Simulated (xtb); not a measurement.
C₃H₁₀N, charge +3, singlet, geometry from GFN2-xTB of the parent state, isopropylammonium at charge +1 (a state made from the parent by changing its charge).

Here is a job for xtb.
```
$ xtb mol.xyz --gfn 1 --chrg 3 --uhf 0 --json

# file mol.xyz
14

C     -0.39725636    -1.28515272     0.57940966
C      0.09548258     0.13341939     0.36938894
C     -0.99337004     1.06988112    -0.11711552
N      1.19105752     0.10155536    -0.67598328
H     -0.84469694    -1.68443903    -0.32777214
H      0.40505652    -1.94411756     0.90202263
H     -1.15853618    -1.29523998     1.35356128
H      0.54487941     0.51899422     1.28845147
H     -0.61198119     2.07383791    -0.28632852
H     -1.77502768     1.14029938     0.63322578
H     -1.44860097     0.70137169    -1.03339990
H      0.80054989    -0.25809640    -1.55779652
H      1.95847618    -0.51671124    -0.38424334
H      1.56334124     1.04432681    -0.84593620
```

What does this run give for the HOMO-LUMO gap, total energy, partial charges in atom order?


```
Property                                                                                                                                                    Value
-----------------------------  ----------------------------------------------------------------------------------------------------------------------------------
HOMO-LUMO gap                                                                                                                                             0.04 eV
total energy                                                                                                                                        -12.690127 Ha
partial charges in atom order  C1 0.01, C2 0.13, C3 0.01, N4 -0.24, H5 0.30, H6 0.29, H7 0.24, H8 0.34, H9 0.29, H10 0.24, H11 0.30, H12 0.36, H13 0.37, H14 0.37
```

The two frontier levels lie so close that xtb's electronic smearing fills them with 1.38 and 0.62 electrons. These values therefore belong to a smeared state, not to a clean closed-shell singlet.
